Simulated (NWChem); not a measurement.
```csv
,SMILES,formula,geometry optimised at
A,[Cl][Sr][Cl],SrCl2,PBE0/def2-SVP
B,[NH2][Pb][Br],"PbNH2Br, singlet",PBE0/def2-SVP
C,[NH2][Sn][Br],"SnNH2Br, singlet",PBE0/def2-SVP
D,[Cl][Hg][Cl],HgCl2,PBE0/def2-SVP
```

### Question
Rank by vertical ionisation energy (ΔSCF), lowest first, as NWChem gives it at CAM-B3LYP/def2-SVP; def2 core potentials past Kr. Flexible species stand in one conformer each, which need not be the lowest.

### Answer
B (9.02 eV), C (9.46 eV), A (10.19 eV), D (11.25 eV)
